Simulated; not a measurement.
Reactions of C2H8AlClSi, SMILES `C[CH2][Al]([SiH3])[Cl]`.

Isolated molecules relaxed with PBE0-D4/def2-TZVP; ΔE leaves out vibrations. CCSD(T)/CBS adds triple-zeta CCSD(T) − MP2 to the extrapolated MP2 energy (def2 sets, frozen cores). Functionals use def2-TZVPP. B3LYP here is the variant with VWN-RPA as its local correlation; programs differ in this. Elements past krypton have def2 core potentials. For Ga, Ge, Hf, Se, Sn outer-core shells are correlated without core-valence functions, which leaves a few kJ/mol of doubt a bond. Scalar relativity is left out up to krypton. One conformer a species, not always the lowest. Close contacts that the SMILES don't draw, and that count in the energies: H···Hf 2.67 Å in `CC[Se][Hf]([Cl])([Cl])[Cl]`.

```tsv
reaction	B3LYP-D4 (kJ/mol)
`C[CH2][Al]([SiH3])[Cl]` + `N=C(O)Cl` → `N=C([SiH3])Cl` + `C[CH2][Al]([OH])[Cl]`	-155
`C[CH2][Al]([SiH3])[Cl]` + `C[O][Zn][F]` → `C[CH2][Al]([F])[SiH3]` + `C[O][Zn][Cl]`	-82
`C[CH2][Al]([SiH3])[Cl]` + `C[NH][GeH2][Cl]` → `C[CH2][Al]([Cl])[Cl]` + `C[NH][GeH2][SiH3]`	-79
`C[CH2][Al]([SiH3])[Cl]` + `S=CS` → `CCSC=S` + `[SiH3][AlH][Cl]`	31
`C[CH2][Al]([SiH3])[Cl]` + `FC(F)(F)Cl` → `[SiH3][Al]([Cl])[Cl]` + `CCC(F)(F)F`	-238
`C[CH2][Al]([SiH3])[Cl]` + `N[SiH](O)Cl` → `CO[SiH](N)Cl` + `[CH3][Al]([SiH3])[Cl]`	34
`C[CH2][Al]([SiH3])[Cl]` + `N[CH2][GaH][OH]` → `N[CH2][GaH][SiH3]` + `C[CH2][Al]([OH])[Cl]`	-92
`C[CH2][Al]([SiH3])[Cl]` + `[Cl][Hf]([Cl])([Cl])[SeH]` → `CC[Se][Hf]([Cl])([Cl])[Cl]` + `[SiH3][AlH][Cl]`	34
`C[CH2][Al]([SiH3])[Cl]` + `OC(F)[SiH2][SiH3]` → `C[CH2][Al]([OH])[Cl]` + `FC([SiH3])[SiH2][SiH3]`	-175
`C[CH2][Al]([SiH3])[Cl]` + `CC[O][SnH3]` → `[SiH3][Al]([Cl])[SnH3]` + `CCOCC`	27
```

Problem. Give the CCSD(T)/CBS values in the same order. (An estimate is asked.)

Solution. The program gave: -162, -83, -83, 31, -247, 42, -92, 30, -179, 32 kJ/mol.

Largest T1 diagnostic: 0.018, for `S=CS`.

Wall-clock times of runs on species here (5 to 15 atoms): PBE0-D4/def2-TZVPP single point (28 runs), 1.3 to 9.6 s each on 2 to 4 threads, plus one NVIDIA H100 GPU for 2 of the runs; PBE0-D4/def2-TZVP vibrational analysis (19 runs), 26 s to 4.1 min each on 2 to 4 threads, plus one NVIDIA H100 GPU for 2 of the runs. They ran on various AMD EPYC, Arm Neoverse and Intel Xeon processors (where recorded). Some hosts and some GPUs were shared with other jobs. The program was a development build.
